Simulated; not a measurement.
Calculated with an electronic-structure code (gas phase, PBE0-D4/def2-TZVP geometries, no zero-point term in ΔE). CCSD(T)/CBS is the MP2 limit (def2-TZVPP, def2-QZVPP) plus CCSD(T) − MP2 in def2-TZVPP, frozen cores. This one scheme is used for every species. One conformer a species, not always the lowest.

Consider the ligand exchange at the Si–S bond: `C[SiH](S)CS` + NH₃ → `C[SiH](N)CS` + H₂S.

```tsv
species	CCSD/def2-TZVPP energy (Eh)
`C[SiH](S)CS`	-1165.40950
NH₃	-56.46834
`C[SiH](N)CS`	-822.95230
H₂S	-398.92311
```

(1) Work out ΔE.

Largest T1 diagnostic among the species: 0.011.

Answers

(1) ΔE = (-822.95230) + (-398.92311) − (-1165.40950) − (-56.46834) = 0.00243 Eh = +6.4 kJ/mol. CCSD(T)/CBS gives +11.2 kJ/mol.

In def2-TZVPP, CCSD(T) changes the Hartree–Fock value by +5.7 kJ/mol (the triples alone add +2.1 kJ/mol) and MP2 changes it by +8.9 kJ/mol.

Wall times of runs on species here: CCSD(T)/def2-TZVPP single point (4 runs), 0.3 s to 5.3 min each. They ran on 2 to 4 threads of various AMD EPYC, Arm Neoverse and Intel Xeon processors (where recorded). Some shared hosts; development build.
